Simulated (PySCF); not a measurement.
**Level dependence for `FC(F)(F)Br`, CBrF$_{3}$**

Geometry:
```tsv
atom	x (Å)	y (Å)	z (Å)
F1	-0.567	-0.617	-1.081
C2	-0.109	-0.002	-0.010
F3	-0.601	-0.589	1.063
F4	-0.510	1.253	-0.032
Br5	1.821	-0.079	0.022
```

Two-component X2C with spin–orbit coupling, PySCF, PBE0-D3(BJ)/def2-SVP geometry. At PBE/pcSseg-1 (x2c-TZVPall-2c with free s on Br), spin–orbit X2C: σ(Br, atom 5), ppm = 1978; σ(C2), ppm = 55.6; Vzz(Br, atom 5), au = 8.301.

Q: How do these values move with PBE0/pcJ-1 (dyall-v2z on Br), spin–orbit X2C; PBE0/pcJ-2 (dyall-v3z on Br), spin–orbit X2C; B3LYP/pcJ-1 (dyall-v2z on Br), spin–orbit X2C; BHandHLYP/pcJ-1 (dyall-v2z on Br), spin–orbit X2C; KT2/pcJ-1 (dyall-v2z on Br), spin–orbit X2C; PBE/pcJ-1 (dyall-v2z on Br), spin–orbit X2C?

A: 
```json
{"level": "PBE0/pcJ-1 (dyall-v2z on Br), spin–orbit X2C", "σ(Br, atom 5), ppm": "2060", "σ(C2), ppm": "68.8", "Vzz(Br, atom 5), au": "8.747", "basis functions": "191"}
{"level": "PBE0/pcJ-2 (dyall-v3z on Br), spin–orbit X2C", "σ(Br, atom 5), ppm": "2034", "σ(C2), ppm": "64.2", "Vzz(Br, atom 5), au": "8.646", "basis functions": "332"}
{"level": "B3LYP/pcJ-1 (dyall-v2z on Br), spin–orbit X2C", "σ(Br, atom 5), ppm": "1979", "σ(C2), ppm": "62.3", "Vzz(Br, atom 5), au": "8.922", "basis functions": "191"}
{"level": "BHandHLYP/pcJ-1 (dyall-v2z on Br), spin–orbit X2C", "σ(Br, atom 5), ppm": "2075", "σ(C2), ppm": "76.5", "Vzz(Br, atom 5), au": "9.191", "basis functions": "191"}
{"level": "KT2/pcJ-1 (dyall-v2z on Br), spin–orbit X2C", "σ(Br, atom 5), ppm": "2053", "σ(C2), ppm": "69.9", "Vzz(Br, atom 5), au": "8.265", "basis functions": "191"}
{"level": "PBE/pcJ-1 (dyall-v2z on Br), spin–orbit X2C", "σ(Br, atom 5), ppm": "1984", "σ(C2), ppm": "58.1", "Vzz(Br, atom 5), au": "8.465", "basis functions": "191"}
```

σ(Br, atom 5), ppm: from 1978 (PBE/pcSseg-1 (x2c-TZVPall-2c with free s on Br), spin–orbit X2C) to 2075 (BHandHLYP/pcJ-1 (dyall-v2z on Br), spin–orbit X2C). σ(C2), ppm: from 55.6 (PBE/pcSseg-1 (x2c-TZVPall-2c with free s on Br), spin–orbit X2C) to 76.5 (BHandHLYP/pcJ-1 (dyall-v2z on Br), spin–orbit X2C). Vzz(Br, atom 5), au: from 8.265 (KT2/pcJ-1 (dyall-v2z on Br), spin–orbit X2C) to 9.191 (BHandHLYP/pcJ-1 (dyall-v2z on Br), spin–orbit X2C).

Run times: 7 timed runs behind this (inputs of 5 atoms) took 16 s to 3.2 min of wall time each (median 54 s), on one thread of Arm Neoverse V1 or Arm Neoverse V2. For example: KT2/pcJ-1 Br:dyall-v2z NMR shielding, 25 s; PBE/pcJ-1 Br:dyall-v2z NMR shielding, 31 s; PBE0/pcJ-1 Br:dyall-v2z NMR shielding, 54 s; B3LYP/pcJ-1 Br:dyall-v2z NMR shielding, 81 s; BHandHLYP/pcJ-1 Br:dyall-v2z NMR shielding, 1.9 min; PBE0/pcJ-2 Br:dyall-v3z NMR shielding, 3.2 min. The times give a sense of scale, and aren't a controlled comparison. The hosts were shared, so the times are rough.
